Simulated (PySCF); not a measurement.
CH5ClGeO3, SMILES C[O][Ge]([OH])([OH])[Cl]. Atoms are numbered in the order given.

```xyz
11

C      2.3803    -0.6085    -0.4950
O      1.0409    -0.9094    -0.8716
Ge    -0.3237    -0.1997     0.0270
O     -0.5427    -0.8215     1.6749
O     -1.7708    -0.6053    -0.9156
Cl     0.0338     1.9195     0.2620
H      2.6517    -1.0695     0.4814
H      3.0503    -1.0249    -1.2745
H      2.5610     0.4874    -0.4261
H     -1.0333    -1.6656     1.6340
H     -1.5456    -0.6269    -1.8661
```
Charge 0, spin multiplicity 1.

Geometry optimised at PBE-D3(BJ)/def2-SVP. The values are those of a single conformer.

The numbers are results of r2SCAN/def2-TZVP (PySCF), not measurements.

ESP charges are fitted to the potential on shells at 1.4 to 2.0 van der Waals radii. Atomic charges (e):

```json
[
 {"atom": "C1", "Löwdin": "-0.37", "IAO": "-0.20", "ESP fit": "…", "meta-Löwdin": "-0.12", "Mulliken": "-0.15"},
 {"atom": "O2", "Löwdin": "-0.04", "IAO": "-0.61", "ESP fit": "-0.35", "meta-Löwdin": "-0.59", "Mulliken": "-0.40"},
 {"atom": "Ge3", "Löwdin": "0.04", "IAO": "1.43", "ESP fit": "0.71", "meta-Löwdin": "1.38", "Mulliken": "0.92"},
 {"atom": "O4", "Löwdin": "-0.22", "IAO": "-0.74", "ESP fit": "…", "meta-Löwdin": "-0.71", "Mulliken": "-0.54"},
 {"atom": "O5", "Löwdin": "-0.22", "IAO": "-0.75", "ESP fit": "…", "meta-Löwdin": "-0.71", "Mulliken": "-0.54"},
 {"atom": "Cl6", "Löwdin": "0.13", "IAO": "-0.31", "ESP fit": "-0.15", "meta-Löwdin": "-0.30", "Mulliken": "-0.30"},
 {"atom": "H7", "Löwdin": "0.11", "IAO": "0.13", "ESP fit": "…", "meta-Löwdin": "0.11", "Mulliken": "0.11"},
 {"atom": "H8", "Löwdin": "0.11", "IAO": "0.16", "ESP fit": "…", "meta-Löwdin": "0.13", "Mulliken": "0.12"},
 {"atom": "H9", "Löwdin": "0.10", "IAO": "0.13", "ESP fit": "…", "meta-Löwdin": "0.11", "Mulliken": "0.11"},
 {"atom": "H10", "Löwdin": "0.18", "IAO": "0.37", "ESP fit": "0.43", "meta-Löwdin": "0.35", "Mulliken": "0.33"},
 {"atom": "H11", "Löwdin": "0.18", "IAO": "0.38", "ESP fit": "0.40", "meta-Löwdin": "0.36", "Mulliken": "0.33"}
]
```

Problem. Fill in the missing entries. (The exact figures need the calculation; the answer reports its results.)

Solution. 
- C1, ESP fit: -0.20
- O4, ESP fit: -0.59
- O5, ESP fit: -0.60
- H7, ESP fit: 0.12
- H8, ESP fit: 0.13
- H9, ESP fit: 0.09
